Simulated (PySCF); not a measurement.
The vertical singlet excitations below were computed for one of the candidates. Method used: TDDFT CAM-B3LYP/def2-SVPD, vertical, gas phase, core orbitals frozen in the response in PySCF 2.14.0, density-fitted response routines. Geometries: GFN2-xTB, one conformer each.

```
state  λ (nm)       f
   S1   187.1  0.0063
   S2   171.9   0.410
   S3   161.4  0.0012
   S4   157.6   0.043
   S5   155.3   0.012
   S6   152.0  0.0049
   S7   150.6   0.016
   S8   149.1  0.0077
```

Triplets computed (Tamm–Dancoff): 4.29, 6.10, 7.57 eV.

Question: Which structure fits? All have the formula C3H6Cl2OSi.
A. `O=CC[SiH2]C(Cl)Cl`
B. `C=C[Si](Cl)(Cl)OC`
C. `ClC(C)(Cl)[SiH2]C=O`

Answer: B. Its S1, at 6.63 eV, is the highest among the candidates; the nearest of the others has S1 at 4.43 eV. S1 is HOMO-1→LUMO (76%). Löwdin shares by element: HOMO carbon 73% or more, chlorine 15%; LUMO carbon 65% or more, silicon 9%, chlorine 6% or more (atoms not listed hold the other 20%). At the same level the other candidates give, for their lowest levels:
- `O=CC[SiH2]C(Cl)Cl`: 280 nm (f 0.000); 188 nm (f 0.011); 181 nm (f 0.001); 176 nm (f 0.001); 172 nm (f 0.023); T1 3.83 eV; HOMO -9.48, LUMO -0.05 eV
- `CC(Cl)(Cl)[SiH2]C=O`: 387 nm (f 0.001); 202 nm (f 0.009); 193 nm (f 0.003); 185 nm (f 0.000); 184 nm (f 0.021); T1 2.54 eV; HOMO -8.81, LUMO -0.85 eV

Shape of the structure used: `[CH2:1]=[CH:2][Si:3]([Cl:4])([Cl:5])[O:6][CH3:7]`: C1–C2–Si3–Cl4 -98°, C2–Si3–O6–C7 71°.

Cost: 3 timed runs behind this (TDDFT CAM-B3LYP/def2-SVPD; inputs of 13 atoms) needed 51 to 86 s of wall time each, on one thread of Arm Neoverse N1 or Arm Neoverse V1. The hosts were shared with other jobs.
